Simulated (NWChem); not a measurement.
```json
[
 {"": "A", "SMILES": "C=CCC=O", "formula": "C4H6O", "geometry optimised at": "B3LYP/6-31G* (spherical d)"},
 {"": "B", "SMILES": "O=C1OCB1F", "formula": "C2H2BFO2", "geometry optimised at": "PBE0/def2-SVP"},
 {"": "C", "SMILES": "CC1=COC1", "formula": "C4H6O", "geometry optimised at": "B3LYP/6-31G* (spherical d)"},
 {"": "D", "SMILES": "OB1C=C[C@H]1F", "formula": "C3H4BFO", "geometry optimised at": "PBE0/def2-SVP"}
]
```

Q: Rank by dipole moment, lowest first, as NWChem gives it at Hartree-Fock/def2-SVP. Flexible species stand in one conformer each, which need not be the lowest.

A: D (1.26 D), C (2.16 D), A (3.09 D), B (4.27 D)
